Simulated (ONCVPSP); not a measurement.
hydrogen (H): ONCV pseudisation with PBE, scalar-relativistic reference atom.

- Element: H
- Generator: ONCVPSP 4.0.1
- Type: optimised norm-conserving Vanderbilt (ONCV)
- Functional: PBE
- Relativity: scalar-relativistic
- Frozen core: none
- Valence charge: 1
- Reference configuration: 1s1
- Partial waves: 1s: rc 1.30 bohr, ncon 4, nbas 7, qcut 5.2 1/bohr, local
- Local potential: the s channel
- Core correction: none

(1) Estimate the cutoffs (Ha) at which the residual kinetic energy of the hardest occupied pseudo-wave falls to 1 and 0.1 mHa per electron.

(2) What does a ghost test show?

Results:

(1) 12 Ha and 46 Ha.

(2) No bound ghost flagged; no localised positive-energy state flagged.

Time and hardware: the ONCVPSP run behind this took 0.43 s on one thread (processor not recorded).
